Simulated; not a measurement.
**Which method gave which barrier?**

Saddle point of C2H6BFO, closed shell (C₂H₆BFO ([CH3][CH2][B]([OH])[F]) → C₂H₆ (CC) + BOF; bonds formed: C2–H5; bonds broken: B1–C2, O4–H5), PBE0-D4/def2-TZVP structure:

B1  (-0.421, -0.172, 1.440)
C2  (0.614, 0.140, -0.019)
C3  (-0.227, -0.130, -1.257)
O4  (-0.569, 0.871, 2.158)
H5  (0.174, 0.921, 0.945)
F6  (-0.815, -1.436, 1.424)
H7  (1.344, -0.643, 0.205)
H8  (1.229, 1.042, -0.164)
H9  (-0.949, 0.672, -1.422)
H10  (0.400, -0.202, -2.148)
H11  (-0.780, -1.065, -1.161)
(Å)

Program: an electronic-structure code. Basis: def2-TZVPP, with def2-QZVPP for the basis limit. Cores are frozen in the correlated methods. Extrapolation: Hartree–Fock as exp(−7.88 √X), correlation as X^−2.97. Four methods, as single points on the PBE0-D4 structures, gave these electronic barriers from the start structure: 230.9, 266.7, 303.5, 349.5 kJ/mol.

The methods were, in alphabetical order, BHLYP-D4, HF, PBE0-D4, SPW92. Which gave which? (A judgement: the text doesn't fix the answer.)

By the calculation: SPW92 230.9; PBE0-D4 266.7; BHLYP-D4 303.5; HF 349.5 kJ/mol. For comparison, CCSD(T) at an estimated basis limit (MP2 extrapolated from triple and quadruple zeta, plus CCSD(T) − MP2 in triple zeta) gives 280.1 kJ/mol.

No T1 diagnostic of these runs exceeds 0.015.

Labels in which every atom is bracketed show which atoms are joined, not bond orders.

For scale, one of the runs: CCSD(T)/def2-TZVPP, 239 basis functions, launched by `dft run in.yaml --threads 4 --pin off --events-out ev --progress --plain --max-ram 9574MiB`. Hardware: 4 CPU threads of an Arm Neoverse V2, shared host. Wall time 2 min; peak host memory 4.9 GiB.
